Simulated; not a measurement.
Two isomers of C3H9AlSi: A = `[CH3][Al]1[CH2]C[SiH2]1`, B = `C[Si]1([AlH2])CC1`.

Calculated with an electronic-structure code (gas phase, PBE0-D4/def2-TZVP geometries, no zero-point term in ΔE). CBS: MP2 limit from def2 TZ/QZ plus the TZ coupled-cluster correction, frozen cores. DFT in def2-TZVPP. B3LYP here is the variant with VWN-RPA as its local correlation; programs differ in this.

(1) Which isomer does CCSD(T)/CBS put lower? Give the gap. (Estimate.)

(2) Give E(B) − E(A) in kJ/mol with B3LYP-D4, CCSD/def2-TZVPP, MP2/def2-TZVPP, PBE0-D4, PBE-D4, CCSD(T)/def2-TZVPP, B2PLYP. (Estimate.)

Largest T1 diagnostic: 0.012.

Answers

(1) The program gave: A, by 52.2 kJ/mol.

(2) Computed: B3LYP-D4 48.6, CCSD/def2-TZVPP 52.6, MP2/def2-TZVPP 50.0, PBE0-D4 51.0, PBE-D4 47.5, CCSD(T)/def2-TZVPP 51.2, B2PLYP 50.7. None reverses the order clearly.

From PBE to PBE0 (25 % exact exchange), in def2-TZVPP and without D4, E(B) − E(A) moves by +3.6 kJ/mol.

Wall times of runs on species here (14 atoms): PBE-D4/def2-TZVPP single point (2 runs), 3.5 to 3.8 s each; CCSD(T)/def2-TZVPP single point (2 runs), 13 to 16 min each. They ran on 4 threads of Arm Neoverse V1. The hosts were shared, and the program was a development build.
